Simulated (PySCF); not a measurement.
AlClH5N, neutral, multiplicity 1. Atoms are numbered in the order given.

```xyz
8

Al     0.8337     0.3999     0.0000
H      1.5301     0.7567     1.3818
H      1.5301     0.7567    -1.3818
Cl    -0.3165    -1.4158     0.0000
N     -0.7634     1.6731     0.0000
H     -1.3374     1.4952    -0.8198
H     -0.5003     2.6544     0.0000
H     -1.3374     1.4952     0.8198
```
Charge 0, spin multiplicity 1.

The structure is a stationary point at ωB97X-D3(BJ)/def2-TZVP.

Calculation: C-PCM-PBE0/def2-SVP (PySCF 2.14.0).

The values are the electrostatic part of the solvation free energy, E(continuum) − E(gas) at the gas-phase geometry, in a cavity of scaled van der Waals radii (PySCF's table); cavitation and dispersion terms are not included. A continuum can't describe solvent molecules that bind to the metal. In vacuum the orbital gap is 7.50 eV. The dipole moment in vacuum is 6.14 D.

Computed values in water (ε = 78.36), dimethylsulfoxide (ε = 46.83), ethylethanoate (ε = 5.99):
| solvent | ε | ΔG(elec) (kcal/mol) | dipole (D) | gap (eV) |
|---|---|---|---|---|
| water | 78.36 | -15.3 | 7.30 | 8.61 |
| dimethylsulfoxide | 46.83 | -15.1 | 7.28 | 8.60 |
| ethylethanoate | 5.99 | -12.6 | 7.09 | 8.50 |
